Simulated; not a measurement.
Ce XLIV, configuration [Ne] 3s2 3p3 (the NIST ground configuration). Calculated with a radial shooting solver on a logarithmic mesh with Libxc functionals: Dirac Kohn-Sham, PBE, spin-unpolarised, spherical densities, point nucleus; open shells fill j = l - 1/2 first.

Normalised radial functions P(r) = r R(r) (large component), r in bohr:

r          1s1/2   2p1/2    3p3/2
0.001071  1.1365  0.0248   0.0034
0.001198  1.2487  0.0284   0.0042
0.001329  1.3616  0.0322   0.0051
0.001487  1.4933  0.0370   0.0063
0.00165   1.6254  0.0422   0.0077
0.001845  1.7787  0.0487   0.0096
0.002064  1.9439  0.0563   0.0118
0.00229   2.1081  0.0646   0.0144
0.002562  2.2968  0.0750   0.0178
0.002842  2.4830  0.0864   0.0216
0.003179  2.6951  0.1008   0.0266
0.003528  2.9022  0.1165   0.0323
0.003946  3.1353  0.1364   0.0397
0.004413  3.3775  0.1600   0.0488
0.004897  3.6087  0.1857   0.0589
0.005477  3.8622  0.2181   0.0721
0.006078  4.0990  0.2535   0.0868
0.006798  4.3518  0.2982   0.1058
0.007543  4.5802  0.3466   0.1268
0.008437  4.8142  0.4074   0.1537
0.009437  5.0295  0.4785   0.1858
0.01047   5.2062  0.5549   0.2208
0.01171   5.3642  0.6496   0.2650
0.013     5.4738  0.7504   0.3125
0.01454   5.5440  0.8739   0.3716
0.01613   5.5579  1.0034   0.4342
0.01804   5.5110  1.1596   0.5103
0.02018   5.3942  1.3333   0.5956
0.02239   5.2202  1.5098   0.6824
0.02504   4.9617  1.7148   0.7833
0.02779   4.6582  1.9167   0.8820
0.03108   4.2696  2.1426   0.9908
0.03449   3.8609  2.3552   1.0904
0.03858   3.3834  2.5800   1.1906
0.04315   2.8849  2.7912   1.2759
0.04788   2.4213  2.9653   1.3337
0.05355   1.9405  3.1175   1.3630
0.05942   1.5276  3.2152   1.3496
0.06646   1.1339  3.2619   1.2804
0.07375   0.8246  3.2424   1.1563
0.08249   0.5567  3.1475   0.9506
0.09226   0.3547  2.9744   0.6669
0.1024    0.2204  2.7478   0.3366
0.1145    0.1232  2.4435  -0.0803
0.1271    0.0668  2.1202  -0.5061
0.1421    0.0318  1.7492  -0.9778
0.1577    0.0146  1.4048  -1.3956
0.1764    0.0057  1.0568  -1.7848
0.1973    0.0019  0.7518  -2.0714
0.2189    0.0006  0.5182  -2.2175
0.2448    0.0002  0.3245  -2.2292
0.2717    0.0000  0.1960  -2.1073
0.3039    0.0000  0.1048  -1.8561
0.3372    0.0000  0.0537  -1.5477
0.3771    0.0000  0.0236  -1.1834
0.4218    0.0000  0.0092  -0.8345
0.4681    0.0000  0.0034  -0.5574
0.5236    0.0000  0.0010  -0.3287
0.5809    0.0000  0.0003  -0.1829
0.6498    0.0000  0.0001  -0.0868
0.721     0.0000  0.0000  -0.0387
0.8064    0.0000  0.0000  -0.0141

1s1/2: eigenvalue -42970 eV, 0 radial nodes, <r> = 0.0246 bohr, 90 % of the charge inside 0.0443 bohr. 2p1/2: eigenvalue -8729.0 eV, 0 radial nodes, <r> = 0.0867 bohr, 90 % of the charge inside 0.142 bohr. 3p3/2: eigenvalue -3322.6 eV, 1 radial node at r = 0.112 bohr, <r> = 0.248 bohr, 90 % of the charge inside 0.366 bohr.

Cost: the calculation behind this took 0.05 s (wall time) on one thread (processor not recorded).
